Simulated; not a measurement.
Isoelectronic series with 10 electrons, each ion in its NIST ground configuration. Method: Dirac Kohn-Sham, PBE, spin-unpolarised, spherical densities, finite nucleus; Fermi nuclear charge, rms radius of each element as measured or else 0.836 A^(1/3) + 0.57 fm; computed with a radial shooting solver on a logarithmic mesh with Libxc functionals. Total energies (hartree) and orbital eigenvalues (hartree) (* marks an orbital that is empty in some or all of the ions):

ion    configuration  E (hartree)     3p3/2*     3p1/2*     3s1/2*      2p3/2      2p1/2      2s1/2
Pb72+           [Ne]  -13942.2463  -309.9858  -333.2052  -339.5519  -714.7588  -798.1135  -816.8221
Bi73+           [Ne]  -14331.2077  -318.6696  -343.2883  -349.7592  -734.2860  -822.5779  -841.6531
Po74+           [Ne]  -14727.3096  -327.4825  -353.5718  -360.1676  -754.0905  -847.5678  -867.0112
At75+           [Ne]  -15130.8619  -336.4248  -364.0597  -370.7841  -774.1726  -873.0962  -892.9204
Rn76+           [Ne]  -15541.4614  -345.4974  -374.7553  -381.6024  -794.5340  -899.1739  -919.3570
Fr77+           [Ne]  -15959.9907  -354.7005  -385.6639  -392.6407  -815.1745  -925.8171  -946.3838
Ra78+           [Ne]  -16386.2080  -364.0347  -396.7891  -403.8958  -836.0953  -953.0387  -973.9884
Ac79+           [Ne]  -16820.5728  -373.5005  -408.1363  -415.3780  -857.2970  -980.8548  -1002.206
Th80+           [Ne]  -17262.4604  -383.0989  -419.7087  -427.0767  -878.7815  -1009.277  -1030.997
Pa81+           [Ne]  -17713.3000  -392.8298  -431.5138  -439.0215  -900.5478  -1038.329  -1060.465
U82+            [Ne]  -18171.5989  -402.6946  -443.5536  -451.1842  -922.5992  -1068.018  -1090.510
Np83+           [Ne]  -18639.6635  -412.6929  -455.8380  -463.6127  -944.9335  -1098.376  -1121.297
Pu84+           [Ne]  -19115.2849  -422.8264  -468.3679  -476.2639  -967.5551  -1129.406  -1152.675
Am85+           [Ne]  -19600.5863  -433.0949  -481.1534  -489.1826  -990.4621  -1161.141  -1184.800
Cm86+           [Ne]  -20095.7429  -443.4991  -494.2013  -502.3743  -1013.655  -1193.603  -1217.690
Bk87+           [Ne]  -20599.8714  -454.0400  -507.5157  -515.8226  -1037.138  -1226.807  -1251.284
Cf88+           [Ne]  -21113.5117  -464.7181  -521.1045  -529.5402  -1060.910  -1260.780  -1285.628
Es89+           [Ne]  -21637.2645  -475.5340  -534.9763  -543.5416  -1084.971  -1295.549  -1320.770
Fm90+           [Ne]  -22171.0007  -486.4884  -549.1380  -557.8257  -1109.324  -1331.138  -1356.705
Md91+           [Ne]  -22715.4820  -497.5820  -563.5997  -572.4107  -1133.969  -1367.581  -1393.495
No92+           [Ne]  -23270.7768  -508.8154  -578.3698  -587.3000  -1158.906  -1404.906  -1431.153
Lr93+           [Ne]  -23836.7029  -520.1895  -593.4562  -602.4912  -1184.138  -1443.141  -1469.667
Rf94+           [Ne]  -24414.5322  -531.7047  -608.8722  -618.0141  -1209.665  -1482.331  -1509.141

Timing: 23 timed runs behind this took 0.07 s of wall time each, on one thread (processor not recorded).
